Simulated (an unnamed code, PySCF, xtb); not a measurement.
Gas-phase reaction 2 R1 → P1, each structure at its B3LYP-D3(BJ)/def2-TZVP stationary point, reached from a drawn start (curvature not checked).
R1, Br2Zn (SMILES [Br][Zn][Br]) (charge 0, multiplicity 1):
```xyz
3

Zn     0.0000     0.0000    -0.0002
Br     2.2411    -0.0037     0.0084
Br    -2.2411     0.0037    -0.0082
```
P1: Br4Zn2 (SMILES [Br][Zn]1<-[Br][Zn]([Br])<-[Br]1), charge 0, multiplicity 1.

```csv
level,reaction energy (kJ/mol)
GFN2-xTB,-135.0
HF/def2-QZVPP,-66.6
SVWN5/def2-TZVPP,-115.9
revPBE/def2-TZVPP,-58.7
r2SCAN/def2-TZVPP,-97.7
B97M-V/def2-TZVPP,-88.8
B3LYP-D3(BJ)/def2-TZVPP,-93.9
B3LYP-D4/def2-TZVPP,-89.2
BHLYP-D3(BJ)/def2-TZVPP,-103.7
BHLYP-D4/def2-TZVPP,-101.4
M06-2X/def2-TZVPP,-113.5
CAM-B3LYP/def2-TZVPP,-74.6
B2PLYP/def2-TZVPP,-76.2
B2PLYP-D4/def2-TZVPP,-87.2
MP2/def2-QZVPP,-94.3
SCS-MP2/def2-SVP,-102.9
SCS-MP2/def2-QZVPP,-86.9
CCSD/def2-SVP,-103.8
CCSD(T)/def2-SVP,-106.8
CCSD(T)/def2-TZVPP,-92.0
```

P less R. No zero-point or thermal terms; no spin–orbit coupling. One arrangement of each flexible species, with no search for the lowest.

Frozen-core correlation throughout. In cc and def2 sets filled d and f shells under p-block atoms count as core.

Run with the unnamed code with Gaussian orbitals; PySCF for M06-2X and the D3/D4 terms; xtb for the GFN methods. No computed number here is a measurement.
